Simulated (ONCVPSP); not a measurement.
**Ra (Z = 88): excitation energies, all-electron against ONCV**

| Property | Result |
| --- | --- |
| Element | Ra (Z = 88) |
| Generator | ONCVPSP 4.0.1 |
| Type | optimised norm-conserving Vanderbilt (ONCV) |
| Functional | PBEsol |
| Relativity | non-relativistic |
| Frozen core | [Rn] |
| Valence charge | 2 |
| Reference configuration | 7s2 |
| Partial waves | 7s: rc 4.00 bohr, ncon 4, nbas 7, qcut 1.4 1/bohr, 1 projector; p scattering state at 0.06 Ha: rc 3.85 bohr, ncon 4, nbas 8, qcut 2 1/bohr, 1 projector; d scattering state at 0.25 Ha: rc 3.35 bohr, ncon 4, nbas 7, qcut 3 1/bohr, 2 projectors, debl 3.1 Ha |
| Local potential | polynomial inside 2.50 bohr (lpopt 5, dvloc0 3 Ha) |
| Core correction | none |

In the p channel the program set the typed energies aside and used 0.050 Ha. In the d channel the program set the typed energies aside and used 0.050, 3.150 Ha.

Energies are relative to the spin-unpolarised reference configuration 7s2; without spin polarisation the order of configurations can differ from experiment. Not all tests gave a result: 1 of 4 tests not solved or not reliable.

```json
{"valence configuration": "7s1", "charge": "+1", "ΔE all-electron (eV)": "4.963", "error AE − PS (meV)": "+8.3"}
{"valence configuration": "7s1.5", "charge": "+0.5", "ΔE all-electron (eV)": "1.984", "error AE − PS (meV)": "+1.1"}
{"valence configuration": "7s1 7p1", "charge": "0", "ΔE all-electron (eV)": "1.704", "error AE − PS (meV)": "+28"}
```

Levels in the configuration 7s1:

```tsv
level	all-electron (eV)	pseudo (eV)
7s	-6.977	-6.947
```

Note: no bound ghost flagged; GHOST(+) flagged for s at 3.1 eV, p at 7.6 eV.

The ONCVPSP run behind this took 3.9 s on one thread (processor not recorded).
